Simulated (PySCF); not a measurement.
Isomers of C5H11NSi.

All values: CAM-B3LYP/def2-SVPD (PySCF) at GFN2-xTB geometries, gas phase, one conformer each. Core orbitals are frozen in the response; Δα² is half the sum of the squared differences of the principal polarisabilities.

(1) Rank by mean static polarisability, highest first.
A. `[CH3:1][NH:2][C@H:3]1[CH:4]=[CH:5][CH2:6][SiH2:7]1` with C1–N2–C3–C4 75°
B. `[CH3:1][N:2]([SiH3:3])[C@:4]12[CH2:5][C@H:6]1[CH2:7]2` with C1–N2–C4–C5 -92°
C. `[CH2:1]=[C:2]1[SiH2:3][C@H:4]1[N:5]([CH3:6])[CH3:7]` with Si3–C4–N5–C6 -87°
D. `[H]/[N:1]=[CH:2]/[SiH2:3][CH:4]1[CH2:5][CH2:6][CH2:7]1` with N1–C2–Si3–C4 1°, C2–Si3–C4–C5 176°, Si3–C4–C5–C6 -105°, C4–C5–C6–C7 -12°, C5–C6–C7–C4 12°, Si3–C4–C7–C6 105°

(2) Rank by HOMO energy, highest first.
A. `[CH3:1][N:2]([SiH3:3])[C@:4]12[CH2:5][C@H:6]1[CH2:7]2` with C1–N2–C4–C5 -92°
B. `[CH2:1]=[C:2]1[SiH2:3][C@H:4]1[N:5]([CH3:6])[CH3:7]` with Si3–C4–N5–C6 -87°
C. `[H]/[N:1]=[CH:2]/[SiH2:3][CH:4]1[CH2:5][CH2:6][CH2:7]1` with N1–C2–Si3–C4 1°, C2–Si3–C4–C5 176°, Si3–C4–C5–C6 -105°, C4–C5–C6–C7 -12°, C5–C6–C7–C4 12°, Si3–C4–C7–C6 105°

(3) Rank by polarisability anisotropy Δα, lowest first.
A. `[CH3:1][NH:2][C@H:3]1[CH:4]=[CH:5][CH2:6][SiH2:7]1` with C1–N2–C3–C4 75°
B. `[CH2:1]=[C:2]1[SiH2:3][C@H:4]1[N:5]([CH3:6])[CH3:7]` with Si3–C4–N5–C6 -87°
C. `[H]/[N:1]=[CH:2]/[SiH2:3][CH:4]1[CH2:5][CH2:6][CH2:7]1` with N1–C2–Si3–C4 1°, C2–Si3–C4–C5 176°, Si3–C4–C5–C6 -105°, C4–C5–C6–C7 -12°, C5–C6–C7–C4 12°, Si3–C4–C7–C6 105°
D. `[CH3:1][N:2]([SiH3:3])[C@:4]12[CH2:5][C@H:6]1[CH2:7]2` with C1–N2–C4–C5 -92°

Results:

(1) C (14.59 Å³), A (13.55 Å³), D (13.28 Å³), B (13.04 Å³).

(2) B (-7.44 eV), A (-7.65 eV), C (-8.44 eV).

(3) D (1.80 Å³), C (3.37 Å³), A (4.56 Å³), B (4.90 Å³).

All values together:

```csv
SMILES,μ (D),HOMO (eV),LUMO (eV),α (Å³),Δα (Å³)
CN[C@H]1C=CC[SiH2]1,1.07,-7.49,1.20,13.55,4.56
CN([SiH3])[C@]12C[C@H]1C2,0.39,-7.65,1.20,13.04,1.80
[H]/N=C/[SiH2]C1CCC1,0.96,-8.44,0.45,13.28,3.37
C=C1[SiH2][C@H]1N(C)C,0.47,-7.44,0.59,14.59,4.90
```

Conformers: `[CH3:1][NH:2][C@H:3]1[CH:4]=[CH:5][CH2:6][SiH2:7]1` with C1–N2–C3–C4 75°; `[CH3:1][N:2]([SiH3:3])[C@:4]12[CH2:5][C@H:6]1[CH2:7]2` with C1–N2–C4–C5 -92°; `[H]/[N:1]=[CH:2]/[SiH2:3][CH:4]1[CH2:5][CH2:6][CH2:7]1` with N1–C2–Si3–C4 1°, C2–Si3–C4–C5 176°, Si3–C4–C5–C6 -105°, C4–C5–C6–C7 -12°, C5–C6–C7–C4 12°, Si3–C4–C7–C6 105°; `[CH2:1]=[C:2]1[SiH2:3][C@H:4]1[N:5]([CH3:6])[CH3:7]` with Si3–C4–N5–C6 -87°.

Time and hardware: 4 timed runs behind this (TDDFT CAM-B3LYP/def2-SVPD; inputs of 18 atoms) took 87 s to 1.8 min of wall time each, on one thread of Arm Neoverse N1 or Arm Neoverse V1. The hosts were shared with other jobs.
